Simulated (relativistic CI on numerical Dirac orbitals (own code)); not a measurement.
Cubic crystal-field splitting of Md2+ by operator equivalents

Problem. Md2+ (5f13) sits in a cubic field with the Wybourne parameters B⁴₀ = 3300 and B⁶₀ = 1150 cm⁻¹. Find the levels of its ground J multiplet, neglecting the mixing with the other J.

Working.
1. One f hole has the ground level ²F7/2 with g_J = 8/7 and the Stevens factors β = −2/1155 and γ = 4/27027.
2. Stevens form: B₄ = β B⁴₀/8 = -0.7143 and B₆ = γ B⁶₀/16 = 0.01064 cm⁻¹, in H = B₄(O₄⁰ + 5O₄⁴) + B₆(O₆⁰ − 21O₆⁴).
3. For J = 7/2 the eigenvalues are E(Γ6) = 840B₄ − 25200B₆ = -868.1, E(Γ7) = −1080B₄ − 15120B₆ = 610.6 and E(Γ8) = 120B₄ + 20160B₆ = 128.7 cm⁻¹.
4. Order and energies above the lowest: Γ6 0.0, Γ8 996.8, Γ7 1478.7 cm⁻¹. A Γ6 ground doublet has the isotropic |g| = 2.667.

Check. Diagonalising spin-orbit coupling (free-ion gap 15783 cm⁻¹, from a Dirac-Coulomb-Breit calculation) and field together in all 14 states gives Γ6 0.0, Γ8 960.9, Γ7 1478.4 cm⁻¹, with |g| = 2.667. The other multiplet starts at 16373 cm⁻¹; the differences from the hand values come from J mixing and grow with the ratio of the field to that gap.
